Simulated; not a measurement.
Reaction (SMILES): C[SiH2]O[SiH2]C [methyl(methylsilyloxy)silane] -> [SiH2]([CH2])O[SiH2]C + H atom (the C-H bond breaks)

Wanted: bond dissociation energy (electronic), in kcal/mol. Terms: 6-311+G** with 5d, 6d on Na to Ar; dispersion terms only where a functional's name holds one; spin-orbit terms left out; non-relativistic; open shells spin-unrestricted; frozen cores in correlated levels. CBS(X,Y): correlation extrapolated as X^-3; Hartree-Fock from the larger set. Ab initio and DFT rows: single points at B3LYP-D3(BJ) geometries.

| species | coefficient | E at B3LYP/6-311+G**, Eh | E at wB97X-V/def2-TZVPD, Eh |
|---|---|---|---|
| C[SiH2]O[SiH2]C | -1 | -736.65264 | -736.49422 |
| [CH2][SiH2]O[SiH2]C | +1 | -735.98050 | -735.82131 |
| H atom | +1 | -0.50216 | -0.50049 |

Coupled cluster is a level with limits of its own, used here on species with T1 under 0.025 (0.045 for open shells) and stable references: CCSD(T)/CBS(cc-pV(T+d)Z,cc-pV(Q+d)Z). Value to compare with, CCSD(T)/CBS(cc-pV(T+d)Z,cc-pV(Q+d)Z): 108.9 kcal/mol. 1 Eh = 627.5095 kcal/mol.

Q: Work the quantity out at each level, and compare with CCSD(T)/CBS(cc-pV(T+d)Z,cc-pV(Q+d)Z).

A: 
- B3LYP/6-311+G**: the sum of coefficient times E is 0.16998 Eh, or 106.66 kcal/mol. Result: 106.7 kcal/mol. Its difference against CCSD(T)/CBS(cc-pV(T+d)Z,cc-pV(Q+d)Z) is -2.2 kcal/mol.
- wB97X-V/def2-TZVPD: the sum of coefficient times E is 0.17242 Eh, or 108.20 kcal/mol. Result: 108.2 kcal/mol. Its difference against CCSD(T)/CBS(cc-pV(T+d)Z,cc-pV(Q+d)Z) is -0.7 kcal/mol.
